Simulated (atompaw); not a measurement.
**Cutoff test, neodymium (Nd), PAW (atompaw)**

Nd (Z = 60), PAW, made with atompaw 4.2.0.5 (LDA (PW92), scalar-relativistic). Core [Kr] 4d10, reference 4f3 5s2 5p6 5d1 6s2 6p0. Waves: 5s (bound): rc 2.65 bohr; 6s (bound): rc 2.15 bohr; 5p (bound): rc 2.40 bohr; 6p (bound, empty): rc 3.00 bohr; 5d (bound): rc 3.00 bohr; 5d channel at 3.3 Ry: rc 3.00 bohr; 4f (bound): rc 1.65 bohr; 4f channel at 0.9 Ry: rc 1.65 bohr. Local part: bessel scheme, radius 2.70 bohr. Core correction: smooth core density matched at 1.85 bohr. Augmentation charge: sinc compensation charge, radius 2.75 bohr; PAW radius 3.00 bohr; waves and projectors: custom rrkj gramschmidtortho.

The pseudo-atom Hamiltonian at the reference potential is diagonalised in spherical Bessel functions j_l(qr) that vanish at 20 bohr, with q² up to the cutoff. All-electron valence levels (Ry): 5s -3.2217, 6s -0.2947, 5p -1.8196, 6p -0.1031, 5d -0.2249, 4f -0.5237.

Question: How do the lowest levels (Ry) of each channel move with the cutoff, and are there ghosts?

Answer:

```csv
cutoff (Ry),s #1,s #2,s #3,p #1,p #2,d #1,f #1,Σ f·Δε (mRy)
8,-3.2211,-0.2859,0.0041,-1.7979,-0.0776,-0.2172,0.0951,2013.1
12,-3.2215,-0.2924,0.0030,-1.8169,-0.0968,-0.2247,0.0949,1877.4
21,-3.2217,-0.2946,0.0026,-1.8194,-0.1029,-0.2249,-0.1992,975.0
30,-3.2217,-0.2947,0.0026,-1.8196,-0.1031,-0.2249,-0.4543,208.3
45,-3.2217,-0.2947,0.0026,-1.8196,-0.1031,-0.2249,-0.5205,9.7
55,-3.2217,-0.2947,0.0026,-1.8196,-0.1031,-0.2249,-0.5228,2.8
80,-3.2217,-0.2947,0.0026,-1.8196,-0.1031,-0.2249,-0.5235,0.4
100,-3.2217,-0.2947,0.0026,-1.8196,-0.1031,-0.2249,-0.5236,0.3
400,-3.2217,-0.2947,0.0026,-1.8196,-0.1031,-0.2249,-0.5237,0.0
```

Result: no extra level below or beside the all-electron valence levels (s, p, d, f tested); 10 mRy is reached at 45 Ry and 1 mRy at 80 Ry.

The atompaw run behind this took 19 s (wall time) on one thread (processor not recorded).
